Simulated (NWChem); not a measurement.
System: GaNH₅F; SMILES of its parts N.[F][GaH2]

```xyz
8

Ga    -0.4353     0.2812    -0.0011
H     -0.8574     0.5414     1.5000
H     -1.3891     0.2924    -1.2618
F      1.2454     0.8096    -0.3722
N      0.3073    -1.7486     0.0390
H      1.2881    -1.5520    -0.1678
H     -0.0647    -2.3643    -0.6819
H      0.2481    -2.2178     0.9411
```
Atoms are numbered in this order, from 1.

All runs: NWChem. Pople sets run with spherical d functions. Coordinates come from a B3LYP/6-31G* (spherical d) optimisation. B3LYP is NWChem's, with the RPA form of VWN correlation. Vzz is the largest principal value of the second derivative of the potential at the nucleus (NWChem prints the opposite sign); η is the asymmetry. Non-relativistic.

| level | Vzz Ga1 (a.u.) | η Ga1 | Vzz N5 (a.u.) | η N5 | relative time |
|---|---|---|---|---|---|
| B3LYP/6-31G* | 1.594 | 0.72 | -0.615 | 0.10 | 1 |
| B3LYP/def2-TZVP | 2.045 | 0.85 | -0.642 | 0.09 | 4 |
| Hartree-Fock/6-31G* | 1.747 | 0.77 | -0.650 | 0.10 | 1 |
| Hartree-Fock/cc-pVTZ | 2.024 | 0.82 | -0.679 | 0.09 | 8 |

Times are rough ratios from one shared machine.
